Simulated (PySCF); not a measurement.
Geometry:
```csv
atom,x (Å),y (Å),z (Å)
C1,-1.916,0.025,0.015
N2,-0.507,0.285,0.203
C3,0.439,-0.481,-0.352
O4,0.274,-1.447,-1.051
C5,1.861,0.032,0.022
F6,2.039,0.022,1.358
F7,2.028,1.313,-0.363
F8,2.833,-0.684,-0.521
H9,-2.397,0.876,-0.469
H10,-2.009,-0.855,-0.618
H11,-2.397,-0.164,0.975
H12,-0.249,1.076,0.774
```

- PBE0/pcSseg-1 with gauge-including orbitals
- geometry from GFN2-xTB
- program: PySCF 2.14.0 with density-fitted response routines
- no solvent model, non-relativistic, one computed conformer, equivalent nuclei averaged

Predict the 2D correlation tables (HSQC, COSY, HMBC).

## Answers



HSQC (one-bond C–H):
| δH | δC |
| --- | --- |
| 3.20 (H9/H10/H11) | 26.7 (C1) |

COSY cross peaks (H two or three bonds apart, from the bond graph; peaks can be absent where the dihedral angle is near 90°):
| δH | δH |
| --- | --- |
| 5.00 (H12) | 3.20 (H9/H10/H11) |

HMBC (two and three bonds, from the bond graph):
| δH | δC |
| --- | --- |
| 5.00 (H12) | 159.5 (C3), 126.3 (C5), 26.7 (C1) |
| 3.20 (H9/H10/H11) | 159.5 (C3) |

Shifts are taken against calculated references (same method and geometry level): TMS for ¹H (31.72 ppm) and ¹³C (186.93 ppm).

The OH or NH signal is concentration- and solvent-dependent in practice; the value given is the gas-phase one. Shifts are as computed. Against solution values, carbons near 30 ppm lie about +3 ppm off and those near 130 ppm about +5 ppm. Of 1211 compounds with measured shifts, 218 miss one by over three times the rms of a fit or turn the order of signals round; such compounds aren't used in these exercises. The C=O carbon of an acid or of an amide with N–H lies up to 10 ppm further downfield in solution, through hydrogen bonding that the calculation lacks.

Cost: the PBE0/pcSseg-1 NMR shielding run behind this (12 atoms in its input) needed 16 s of wall time on one thread of Arm Neoverse V1, with a peak memory of 0.71 GiB. The host was shared, so the time is rough.
